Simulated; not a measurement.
Consider the hydrogenolysis of the Sn–O bond: `C=[N][SnH]([CH3])[OH]` + H₂ → `C=[N][SnH2][CH3]` + H₂O.

Calculated with an electronic-structure code (gas phase, PBE0-D4/def2-TZVP geometries, no zero-point term in ΔE). CCSD(T)/CBS adds triple-zeta CCSD(T) − MP2 to the extrapolated MP2 energy (def2 sets, frozen cores). This one scheme is used for every species. DFT in def2-TZVPP. B3LYP here is the variant with VWN-RPA as its local correlation; programs differ in this. def2 core potentials past Kr. For Sn outer-core shells are correlated without core-valence functions, which leaves a few kJ/mol of doubt a bond. Each species was taken in one conformer, which may not be the lowest.

```json
{"level": "PBE-D4", "ΔE (kJ/mol)": "11.7", "difference from CCSD(T)/CBS": "-1.7"}
{"level": "r2SCAN-D4", "ΔE (kJ/mol)": "15.6", "difference from CCSD(T)/CBS": "2.2"}
{"level": "PBE0-D4", "ΔE (kJ/mol)": "3.9", "difference from CCSD(T)/CBS": "-9.5"}
{"level": "B3LYP-D4", "ΔE (kJ/mol)": "12.4", "difference from CCSD(T)/CBS": "-1.0"}
{"level": "ωB97M-V", "ΔE (kJ/mol)": "9.8", "difference from CCSD(T)/CBS": "-3.6"}
{"level": "B2PLYP", "ΔE (kJ/mol)": "11.6", "difference from CCSD(T)/CBS": "-1.8"}
{"level": "r2SCAN", "ΔE (kJ/mol)": "14.7", "difference from CCSD(T)/CBS": "1.3"}
{"level": "PBE0", "ΔE (kJ/mol)": "0.9", "difference from CCSD(T)/CBS": "-12.5"}
{"level": "B3LYP", "ΔE (kJ/mol)": "7.1", "difference from CCSD(T)/CBS": "-6.3"}
{"level": "HF/def2-TZVPP", "ΔE (kJ/mol)": "-4.4", "difference from CCSD(T)/CBS": "-17.8"}
{"level": "CCSD/def2-TZVPP", "ΔE (kJ/mol)": "3.8", "difference from CCSD(T)/CBS": "-9.6"}
{"level": "CCSD(T)/def2-TZVPP", "ΔE (kJ/mol)": "8.5", "difference from CCSD(T)/CBS": "-4.9"}
{"level": "HF/def2-QZVPP", "ΔE (kJ/mol)": "-3.4", "difference from CCSD(T)/CBS": "-16.8"}
{"level": "SCS-MP2/def2-QZVPP", "ΔE (kJ/mol)": "16.2", "difference from CCSD(T)/CBS": "2.8"}
{"level": "HF/CBS(def2)", "ΔE (kJ/mol)": "-3.2", "difference from CCSD(T)/CBS": "-16.6"}
{"level": "CCSD/CBS(def2)", "ΔE (kJ/mol)": "8.7", "difference from CCSD(T)/CBS": "-4.7"}
{"level": "CCSD(T)/CBS", "ΔE (kJ/mol)": "13.4", "difference from CCSD(T)/CBS": "0"}
```

Largest T1 diagnostic among the species: 0.014.

The D4 term adds +5.3 kJ/mol with B3LYP and +3.0 kJ/mol with PBE0; it sums over pairs of atoms, weighted by their polarisabilities, and B3LYP, whose exchange is more repulsive, gets the larger term. In def2-TZVPP, CCSD(T) changes the Hartree–Fock value by +12.9 kJ/mol (the triples alone add +4.7 kJ/mol) and MP2 changes it by +19.0 kJ/mol. From PBE to PBE0 (25 % exact exchange), in def2-TZVPP and without D4, ΔE moves by −7.5 kJ/mol.

CCSD(T)/CBS has its own doubt, a few kJ/mol and more with outer-core shells, so smaller differences from it don't rank the levels.

Wall-clock times of runs on species here (2 to 12 atoms): B97M-V/def2-TZVPP single point (2 runs), 0.15 to 0.55 s each on 2 threads; CCSD(T)/def2-QZVPP single point (2 runs), 0.15 to 1.4 s each on 2 threads; PBE0-D4/def2-TZVPP single point (4 runs), 0.05 to 6 s each on 2 to 4 threads; B3LYP-D4/def2-TZVPP single point (4 runs), 0.1 to 11 s each on 2 to 4 threads; PBE0-D4/def2-TZVP relaxation (4 runs), 0.15 s to 1.7 min each on 2 to 4 threads; CCSD(T)/def2-TZVPP single point (4 runs), 0.1 s to 10 min each on 2 to 4 threads. They ran on AMD EPYC or Arm Neoverse V2 (where recorded). Some hosts were shared, and the program was a development build.
